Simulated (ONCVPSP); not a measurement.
How hard is this osmium ONCV potential?

* Element: Os (Z = 76)
* Generator: ONCVPSP 4.0.1
* Type: optimised norm-conserving Vanderbilt (ONCV)
* Functional: revPBE
* Relativity: fully relativistic
* Frozen core: [Kr] 4d10 4f14
* Valence charge: 16
* Reference configuration: 5s2 5p6 5d6 6s2
* Partial waves: 5s+6s: rc 1.45 bohr, ncon 5, nbas 9, qcut 7.6 1/bohr, 2 projectors; 5p: rc 1.55 bohr, ncon 4, nbas 7, qcut 10.9 1/bohr, 2 projectors, debl 3.8 Ha; 5d: rc 1.60 bohr, ncon 3, nbas 6, qcut 6.9 1/bohr, 2 projectors, debl 1 Ha
* Local potential: polynomial inside 1.35 bohr (lpopt 1, dvloc0 0 Ha)
* Core correction: Teter function, fcfact 2.75, rcfact 1.3

Open shells are filled in proportion to 2j + 1.

Q: For each optimised wave give the share of its norm inside rc, the residual kinetic energy above qcut (Ha) and the cutoffs (Ha) for errors of 10, 1, 0.1 and 0.01 mHa per electron.

A:

```tsv
wave	norm inside rc	residual KE	10 mHa	1 mHa	0.1 mHa	0.01 mHa
5s	0.904	4.2e-04	21.8	26.8	83.7	110.5
6s	0.047	1.2e-04	18.0	24.3	30.1	69.1
5p j=3/2	0.817	9.2e-08	26.4	35.1	42.2	48.1
p projector 2 j=3/2	0.073	5.2e-08	24.1	34.3	42.2	48.3
5p j=1/2	0.882	9.6e-08	25.6	35.0	42.4	48.3
p projector 2 j=1/2	0.086	8.0e-08	23.2	34.8	42.9	49.3
5d j=5/2	0.456	2.1e-06	12.5	16.3	19.5	22.2
d projector 2 j=5/2	0.149	1.9e-06	12.0	16.0	19.3	22.1
5d j=3/2	0.495	5.5e-06	13.3	17.3	20.5	23.2
d projector 2 j=3/2	0.145	4.4e-06	12.6	16.7	20.1	22.9
```

The occupied waves need 35 Ha and 84 Ha for 1 and 0.1 mHa.

Timing: the ONCVPSP run behind this took 6.7 s of wall time on one thread (processor not recorded).
